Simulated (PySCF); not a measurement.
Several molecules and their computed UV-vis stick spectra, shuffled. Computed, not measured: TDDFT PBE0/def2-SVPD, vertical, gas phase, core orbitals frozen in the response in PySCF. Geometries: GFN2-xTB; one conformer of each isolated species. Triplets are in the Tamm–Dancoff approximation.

A. `C=CC(=C)[C@@H](F)CF`
B. `[H]/N=C(\C=C)CC=C`
C. `n1(c(ccc1)C)C`
D. `C=C1CC[C@@]1(F)CF`
E. `C#CC#CC(C)=O`

Lowest singlet levels (six at most, fewer where fewer were computed) with oscillator strengths:

1. 289 nm (f 0.007); 230 nm (f 0.074); 213 nm (f 0.168); 187 nm (f 0.046); 179 nm (f 0.068); 175 nm (f 0.002); T1 3.43 eV
2. 212 nm (f 0.551); 183 nm (f 0.005); 180 nm (f 0.001); 179 nm (f 0.002); 171 nm (f 0.024); 167 nm (f 0.018); T1 3.23 eV
3. 233 nm (f 0.003); 202 nm (f 0.013); 199 nm (f 0.004); 198 nm (f 0.005); 197 nm (f 0.188); 189 nm (f 0.008); T1 4.33 eV
4. 187 nm (f 0.144); 183 nm (f 0.101); 172 nm (f 0.054); 167 nm (f 0.023); 160 nm (f 0.001); 157 nm (f 0.025); T1 4.12 eV
5. 342 nm (f 0.000); 315 nm (f 0.000); 274 nm (f 0.072); 244 nm (f 0.000); 215 nm (f 0.006); 194 nm (f 0.000); T1 3.12 eV

Task: Match each spectrum to its molecule.

Result: 1 = B, 2 = A, 3 = C, 4 = D, 5 = E.
- A: S1 at 5.84 eV, HOMO→LUMO (97%); Löwdin shares by element: HOMO carbon 86% or more; LUMO carbon 80% or more (atoms not listed hold the other 19%); HOMO -7.25 and LUMO -1.26 eV.
- B: S1 at 4.29 eV, HOMO→LUMO (90%); Löwdin shares by element: HOMO nitrogen 44%, carbon 29% or more (atoms not listed hold the other 27%); LUMO carbon 58% or more, nitrogen 18% (atoms not listed hold the other 24%); HOMO -7.31 and LUMO -1.48 eV.
- C: S1 at 5.33 eV, HOMO→LUMO (98%); Löwdin shares by element: HOMO carbon 79% or more (atoms not listed hold the other 21%); LUMO carbon 39% or more, hydrogen 19% or more (atoms not listed hold the other 43%); HOMO -5.74 and LUMO 0.61 eV; point group Cs.
- D: S1 at 6.63 eV, HOMO→LUMO (56%), HOMO-1→LUMO (40%); Löwdin shares by element: HOMO carbon 76% or more (atoms not listed hold the other 24%); LUMO carbon 68% or more (atoms not listed hold the other 32%); HOMO -7.72 and LUMO -0.52 eV.
- E: S1 at 3.62 eV, HOMO→LUMO (86%), HOMO-2→LUMO (11%); Löwdin shares by element: HOMO carbon 49% or more, oxygen 30% (atoms not listed hold the other 21%); LUMO carbon 49% or more, oxygen 20% (atoms not listed hold the other 31%); HOMO -7.86 and LUMO -2.45 eV; point group Cs, 4 of its 6 listed states under f = 0.0005.

Cost: 5 timed runs behind this (TDDFT PBE0/def2-SVPD; inputs of 11 to 16 atoms) needed 24 s to 2 min of wall time each (median 34 s), on one thread of various Arm Neoverse and Intel Xeon processors (where recorded). Some hosts were shared with other jobs, which can slow a run.
